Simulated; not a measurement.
Task: These are the eigenvalues of the occupied orbitals of an atom or ion with whole-number occupations (eV). All-electron calculation, scalar-relativistic Kohn-Sham, PBE, spin-polarised, spherical densities, finite nucleus; Fermi nuclear charge, rms radius of each element as measured or else 0.836 A^(1/3) + 0.57 fm. Program: a radial shooting solver on a logarithmic mesh with Libxc functionals.

orbital  eigenvalue
1s up     -169890.8
1s down   -169890.7
2s up     -33843.66
2s down   -33843.58
2p up     -26237.65
2p down   -26237.57
3s up     -8966.667
3s down   -8966.628
3p up     -6921.953
3p down   -6921.914
3d up     -5555.150
3d down   -5555.090
4s up     -2507.169
4s down   -2507.090
4p up     -1844.027
4p down   -1843.950
4d up     -1323.216
4d down   -1323.129
4f up     -821.1783
4f down   -821.0956
5s up     -634.5853
5s down   -634.4107
5p up     -417.2800
5p down   -417.1251
5d up     -232.3999
5d down   -232.2257
6s up     -124.3996
6s down   -123.5961
6p up      -70.1780
6p down    -68.7043
5f up      -63.0204
5f down    -62.6031
6d up      -28.1106
7s up      -27.8704
7p up      -17.1783

Which element is it, and in what charge state? The configuration may be excited. Open shells, if any, are filled with parallel spins first.

Result: Z = 107, bohrium, charge +2: Bh2+ in [Rn] 5f14 6d2 7s1 7p2. The list shows which subshells hold electrons but not how many an open one holds; the 1s level, -6243.4 hartree, gives Z - s = 111.7 by -(Z - s)^2/2, which with screening and relativity narrows Z to a few neighbours, and the depths of the outer levels then fix element, charge and occupations together.

The run behind this took 0.4 s (wall time) on one thread (processor not recorded).
